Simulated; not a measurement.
Sc V, 17 electrons, occupied as [He] 2s2 2p5 3s2 3p5 4p1 (not the ground configuration).

All-electron calculation, scalar-relativistic Kohn-Sham, TASK exchange with Perdew-Wang LDA correlation, spin-polarised, spherical densities, finite nucleus; open shells are filled with parallel spins first; meta-GGA in the generalised Kohn-Sham scheme; Fermi nuclear charge, rms radius 3.5459 fm. Program: a radial shooting solver on a logarithmic mesh with Libxc functionals.

Energy parts (eV):
part                      energy
total                 -20228.505
kinetic                20378.679
electron-nucleus      -46748.470
Hartree                 7096.789
exchange-correlation    -955.504

Orbitals (lengths in bohr, moments of r in powers of bohr; r(90%) holds 90 % of the orbital's charge):
orbital  occ.  eigenvalue (eV)  r(90%)
1s up       1        -4545.566   0.131
1s down     1        -4540.463   0.131
2s up       1        -585.8903   0.523
2s down     1        -579.1905   0.523
2p up       3        -502.8490   0.490
2p down     2        -493.5496   0.493
3s up       1        -124.3144    1.45
3s down     1        -121.5074    1.46
3p up       3        -100.3159    1.52
3p down     2         -97.1869    1.54
4p up       1         -33.9932    3.75

The highest occupied level is 4p up at -33.993 eV. Spin moment in Bohr magnetons: 3. The density falls to 0.001 e/bohr^3 at r = 3.74 bohr. The electron density at the nucleus is 7331 e/bohr^3 (large components only).

Empty levels of this run are not shown, since the potential may be unsettled where no density lies.

The calculation behind this took 0.21 s on one thread of Arm Neoverse V2. The host was shared with other jobs.
